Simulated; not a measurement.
The numbers below are computed, except where a source is named.
Problem. Coulomb parameter of the 5f shell of neutral neptunium in the model configuration [Rn] 5f3 6d1 7s2 7p1, as a second difference U = [E(n + 0.25) + E(n - 0.25) - 2 E(n)] / (0.25)^2 with all orbitals relaxed. "Bare": the charge of the atom changes with n. "Screened": the 7p shell takes up the change at fixed total charge, which measures U(5f,5f) + U(7p,7p) - 2 U(5f,7p). Code: a radial shooting solver on a logarithmic mesh with Libxc functionals. Model: scalar-relativistic Kohn-Sham, r2SCAN, spin-unpolarised, spherical densities, finite nucleus; meta-GGA in the generalised Kohn-Sham scheme; Fermi nuclear charge, rms radius 5.7436 fm. Estimate both.

Solution. U(bare) = 10.707 eV, U(screened by 7p) = 5.263 eV, against the Slater integral F0(5f,5f) = 18.846 eV with frozen orbitals. The step up makes a negative ion, whose loosely bound charge lowers the bare value.

Time and hardware: 5 timed runs behind this needed 0.2 to 0.22 s of wall time each (median 0.2 s), on one thread (processor not recorded).
